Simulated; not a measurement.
Reactions of `[AlH2][S][AlH][SiH3]`.

Calculated with an electronic-structure code (gas phase, PBE0-D4/def2-TZVP geometries, no zero-point term in ΔE). CCSD(T)/CBS adds triple-zeta CCSD(T) − MP2 to the extrapolated MP2 energy (def2 sets, frozen cores). This one scheme is used for every species. Double bonds are as drawn, so ΔE can hold a change between cis and trans. Functionals use def2-TZVPP. B3LYP here is the variant with VWN-RPA as its local correlation; programs differ in this. For Ge, Se outer-core shells are correlated without core-valence functions, which leaves a few kJ/mol of doubt a bond. Scalar relativity is left out up to krypton. One conformer a species, not always the lowest. Close contacts that the SMILES don't draw, and that count in the energies: H···Al 2.01 Å in `[AlH2][S][AlH][SiH3]`.

| reaction | CCSD(T)/CBS(def2) (eV) |
| --- | --- |
| `[AlH2][S][AlH][SiH3]` + `O[SiH2][SeH]` → `O[SiH2][Se][SiH3]` + `[AlH2][S][AlH2]` | -0.56 |
| `[AlH2][S][AlH][SiH3]` + `[NH2][GeH2][OH]` → `[OH][GeH2][NH][SiH3]` + `[AlH2][S][AlH2]` | ? |
| `[AlH2][S][AlH][SiH3]` + `OBCO` → `OCBO[SiH3]` + `[AlH2][S][AlH2]` | -0.63 |
| `[AlH2][S][AlH][SiH3]` + `[SiH3][SeH]` → `[AlH2][Se][SiH3]` + `[SiH3][AlH][SH]` | ? |
| `[AlH2][S][AlH][SiH3]` + `O/C=N/[SiH3]` → `[AlH2][O]/C=N\[SiH3]` + `[SiH3][AlH][SH]` | 0.12 |
| `[AlH2][S][AlH][SiH3]` + `CB(O)S` → `CB(S)O[SiH3]` + `[AlH2][S][AlH2]` | -0.73 |
| `[AlH2][S][AlH][SiH3]` + `O[SiH](O)O` → `O[SiH](O)[O][AlH2]` + `[SiH3][AlH][SH]` | -0.34 |
| `[AlH2][S][AlH][SiH3]` + H₂O → `[OH][AlH][SiH3]` + `[AlH2][SH]` | ? |
| `[AlH2][S][AlH][SiH3]` + `C[Si](O)(F)Cl` → `C[Si](F)(Cl)[O][AlH2]` + `[SiH3][AlH][SH]` | -0.37 |
| `[AlH2][S][AlH][SiH3]` + `CO[SiH](O)O` → `CO[SiH](O)O[SiH3]` + `[AlH2][S][AlH2]` | -0.93 |

Problem. Fill in the missing values. (Best estimate.)

Solution. The calculation gave: `[AlH2][S][AlH][SiH3]` + `[NH2][GeH2][OH]` → `[OH][GeH2][NH][SiH3]` + `[AlH2][S][AlH2]`: -0.51 eV; `[AlH2][S][AlH][SiH3]` + `[SiH3][SeH]` → `[AlH2][Se][SiH3]` + `[SiH3][AlH][SH]`: -0.05 eV; `[AlH2][S][AlH][SiH3]` + H₂O → `[OH][AlH][SiH3]` + `[AlH2][SH]`: -0.06 eV.

Largest T1 diagnostic: 0.015, for `[AlH2][O]/C=N\[SiH3]`.

Wall times of runs on species here (3 to 14 atoms): PBE0-D4/def2-TZVPP single point (24 runs), 0.2 to 8.5 s each on 2 to 4 threads, plus one NVIDIA H100 GPU for one of the runs; PBE0-D4/def2-TZVP relaxation (23 runs), 0.8 s to 4.5 min each on 2 to 4 threads, plus one NVIDIA H100 GPU for one of the runs; CCSD(T)/def2-TZVPP single point (24 runs), 0.3 s to 10 min each on 2 to 4 threads, plus one NVIDIA H100 GPU for one of the runs; PBE0-D4/def2-TZVP vibrational analysis (17 runs), 0.8 s to 4.4 min each on 2 to 4 threads. They ran on various AMD EPYC, Arm Neoverse and Intel Xeon processors (where recorded). Some hosts and some GPUs were shared, so the times are rough. The program was a development build.
